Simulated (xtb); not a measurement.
Input for xtb:
```
$ xtb mol.xyz --gfn 0 --chrg -1 --gbsa methanol --json

# file mol.xyz
5

C      0.00239539    -0.05738577    -1.17430271
C     -0.00030500    -0.00940597     0.17345626
N     -0.00297384     0.15282315     1.34104101
H      0.92298158    -0.33199703    -1.68935248
H     -0.91470705    -0.33701456    -1.69285587
```

What does this run give for the HOMO-LUMO gap, total energy, partial charges in atom order?


```
Quantity                                                              Result
-----------------------------  ---------------------------------------------
HOMO-LUMO gap                                                        3.86 eV
total energy                                                      -9.8155 Eh
partial charges in atom order  C1 -0.63, C2 0.63, N3 -1.33, H4 0.16, H5 0.16
```
